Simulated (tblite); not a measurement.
Parent: `[CH2:1]=[CH:2]/[C:3]([CH2:4][CH3:5])=[N:6]\[N:7]=[CH2:8]` with C1–C2–C3–C4 167°, C2–C3–C4–C5 -72°, C3–N6–N7–C8 -107°, C6H10N2.

The geometries are computed with GFN2-xTB (gas phase). One conformer each, not checked by frequencies here.

| coordinate of the parent | value |
| --- | --- |
| C1=C2 | 1.330 Å |
| C2–C3 | 1.456 Å |
| C3–C4 | 1.505 Å |
| C4–C5 | 1.529 Å |
| C3=N6 | 1.275 Å |
| N6–N7 | 1.269 Å |
| N7=C8 | 1.263 Å |
| C1–C2–C3 | 125.6° |
| C2–C3–C4 | 117.4° |
| C2–C3–N6 | 125.9° |
| C4–C3–N6 | 116.7° |
| C3–C4–C5 | 110.8° |
| C3–N6–N7 | 134.3° |
| N6–N7–C8 | 131.3° |

Problem. How does the shared frame change in `[CH2:1]=[CH:2]/[C:3]([CH2:4][CH3:5])=[N:6]/[N:7]=[CH:8]\[C:9]([F:10])([F:11])[F:12]` with C1–C2–C3–C4 7°, C2–C3–C4–C5 74°, C3–N6–N7–C8 113°, C7H9F3N2? Atoms pair as C1 = C1, C2 = C2, C3 = C3, C4 = C4, C5 = C5, N6 = N6, N7 = N7, C8 = C8 (parent first).

Solution. 
```
  parent  relative  value in the relative  change
   C1=C2     C1=C2                1.329 Å  -0.001
   C2–C3     C2–C3                1.451 Å  -0.005
   C3–C4     C3–C4                1.507 Å  +0.002
   C4–C5     C4–C5                1.530 Å  +0.001
   C3=N6     C3=N6                1.273 Å  -0.002
   N6–N7     N6–N7                1.255 Å  -0.014
   N7=C8     N7=C8                1.270 Å  +0.007
C1–C2–C3  C1–C2–C3                 125.8°    +0.2
C2–C3–C4  C2–C3–C4                 121.6°    +4.2
C2–C3–N6  C2–C3–N6                 116.2°    -9.7
C4–C3–N6  C4–C3–N6                 122.2°    +5.5
C3–C4–C5  C3–C4–C5                 111.6°    +0.8
C3–N6–N7  C3–N6–N7                 136.7°    +2.4
N6–N7–C8  N6–N7–C8                 132.2°    +0.9
```

Of the parent's bonds, N6–N7 changes most (-0.014 Å). Bonds of the relative outside the shared frame: C8–C9 1.505, C9–F10 1.349, C9–F11 1.340, C9–F12 1.348 Å. Point group C1 → C1.

Problem. How does the shared frame change in `[CH2:1]=[CH:2][C:3]([CH:4]=[CH2:5])=[N:6][N:7]=[CH2:8]` with C1–C2–C3–C4 -175°, C2–C3–C4–C5 12°, C3–N6–N7–C8 104°, C6H8N2? Atoms pair as C1 = C5, C2 = C4, C3 = C3, C4 = C2, C5 = C1, N6 = N6, N7 = N7, C8 = C8 (parent first).

Solution. 
```tsv
parent	relative	value in the relative	change
C1=C2	C5=C4	1.328 Å	-0.002
C2–C3	C4–C3	1.460 Å	+0.004
C3–C4	C3–C2	1.456 Å	-0.049
C4–C5	C2=C1	1.329 Å	-0.200
C3=N6	C3=N6	1.287 Å	+0.012
N6–N7	N6–N7	1.262 Å	-0.007
N7=C8	N7=C8	1.262 Å	-0.001
C1–C2–C3	C5–C4–C3	127.0°	+1.4
C2–C3–C4	C4–C3–C2	121.5°	+4.1
C2–C3–N6	C4–C3–N6	120.8°	-5.1
C4–C3–N6	C2–C3–N6	117.7°	+1.0
C3–C4–C5	C3–C2–C1	124.2°	+13.4
C3–N6–N7	C3–N6–N7	132.1°	-2.2
N6–N7–C8	N6–N7–C8	133.2°	+1.9
```

Of the parent's bonds, C4–C5 changes most (-0.200 Å). Point group C1 → C1.

Problem. How does the shared frame change in `[CH2:1]=[CH:2]/[C:3](=[N:4]/[N:5]=[CH2:6])[C:7]([F:8])([F:9])[F:10]` with C1–C2–C3–N4 1°, C3–N4–N5–C6 -108°, C5H5F3N2? Atoms pair as C1 = C1, C2 = C2, C3 = C3, C4 = C7, N6 = N4, N7 = N5, C8 = C6 (parent first).

Solution. 
| parent | relative | value in the relative | change |
| --- | --- | --- | --- |
| C1=C2 | C1=C2 | 1.330 Å | 0.000 |
| C2–C3 | C2–C3 | 1.449 Å | -0.007 |
| C3–C4 | C3–C7 | 1.518 Å | +0.013 |
| C3=N6 | C3=N4 | 1.277 Å | +0.002 |
| N6–N7 | N4–N5 | 1.252 Å | -0.017 |
| N7=C8 | N5=C6 | 1.257 Å | -0.006 |
| C1–C2–C3 | C1–C2–C3 | 124.1° | -1.5 |
| C2–C3–C4 | C2–C3–C7 | 115.4° | -2.0 |
| C2–C3–N6 | C2–C3–N4 | 122.1° | -3.8 |
| C4–C3–N6 | C7–C3–N4 | 122.5° | +5.8 |
| C3–N6–N7 | C3–N4–N5 | 134.0° | -0.3 |
| N6–N7–C8 | N4–N5–C6 | 136.1° | +4.8 |

Of the parent's bonds, N6–N7 changes most (-0.017 Å). Bonds of the relative outside the shared frame: C7–F8 1.348, C7–F9 1.341, C7–F10 1.345 Å. Point group C1 → C1.

Problem. How does the shared frame change in `[CH2:1]=[CH:2]/[C:3]([CH3:4])=[N:5]/[N:6]=[CH2:7]` with C1–C2–C3–C4 -4°, C3–N5–N6–C7 104°, C5H8N2? Atoms pair as C1 = C1, C2 = C2, C3 = C3, C4 = C4, N6 = N5, N7 = N6, C8 = C7 (parent first).

Solution. 
```tsv
parent	relative	value in the relative	change
C1=C2	C1=C2	1.330 Å	0.000
C2–C3	C2–C3	1.449 Å	-0.007
C3–C4	C3–C4	1.505 Å	0.000
C3=N6	C3=N5	1.277 Å	+0.002
N6–N7	N5–N6	1.273 Å	+0.004
N7=C8	N6=C7	1.262 Å	-0.001
C1–C2–C3	C1–C2–C3	125.4°	-0.2
C2–C3–C4	C2–C3–C4	120.3°	+2.9
C2–C3–N6	C2–C3–N5	116.5°	-9.4
C4–C3–N6	C4–C3–N5	123.2°	+6.5
C3–N6–N7	C3–N5–N6	131.9°	-2.4
N6–N7–C8	N5–N6–C7	131.1°	-0.2
```

Of the parent's bonds, C2–C3 changes most (-0.007 Å). Point group C1 → C1.

Problem. How does the shared frame change in `[CH2:1]=[CH:2]/[C:3](=[N:4]\[N:5]=[CH2:6])[CH:7]([CH3:8])[CH3:9]` with C1–C2–C3–N4 -173°, C3–N4–N5–C6 102°, C2–C3–C7–C8 -163°, C7H12N2? Atoms pair as C1 = C1, C2 = C2, C3 = C3, C4 = C7, C5 = C9, N6 = N4, N7 = N5, C8 = C6 (parent first).

Solution. 
```json
{"parent": "C1=C2", "relative": "C1=C2", "value in the relative": "1.330 Å", "change": "0.000"}
{"parent": "C2–C3", "relative": "C2–C3", "value in the relative": "1.455 Å", "change": "-0.001"}
{"parent": "C3–C4", "relative": "C3–C7", "value in the relative": "1.509 Å", "change": "+0.004"}
{"parent": "C4–C5", "relative": "C7–C9", "value in the relative": "1.533 Å", "change": "+0.004"}
{"parent": "C3=N6", "relative": "C3=N4", "value in the relative": "1.277 Å", "change": "+0.002"}
{"parent": "N6–N7", "relative": "N4–N5", "value in the relative": "1.270 Å", "change": "+0.001"}
{"parent": "N7=C8", "relative": "N5=C6", "value in the relative": "1.262 Å", "change": "-0.001"}
{"parent": "C1–C2–C3", "relative": "C1–C2–C3", "value in the relative": "126.9°", "change": "+1.3"}
{"parent": "C2–C3–C4", "relative": "C2–C3–C7", "value in the relative": "121.0°", "change": "+3.6"}
{"parent": "C2–C3–N6", "relative": "C2–C3–N4", "value in the relative": "121.6°", "change": "-4.3"}
{"parent": "C4–C3–N6", "relative": "C7–C3–N4", "value in the relative": "117.4°", "change": "+0.7"}
{"parent": "C3–C4–C5", "relative": "C3–C7–C9", "value in the relative": "109.3°", "change": "-1.5"}
{"parent": "C3–N6–N7", "relative": "C3–N4–N5", "value in the relative": "132.4°", "change": "-1.9"}
{"parent": "N6–N7–C8", "relative": "N4–N5–C6", "value in the relative": "131.3°", "change": "0.0"}
```

Of the parent's bonds, C3–C4 and C4–C5 change most and about equally (+0.004 Å). Bonds of the relative outside the shared frame: C7–C8 1.526 Å. Point group C1 → C1.

Time and hardware: 3 of the runs behind this (GFN2-xTB geometry optimisation; inputs of 15 to 18 atoms) took 0.51 to 0.71 s of wall time each, on one thread of Arm Neoverse V1. The hosts were shared with other jobs, which can slow a run.
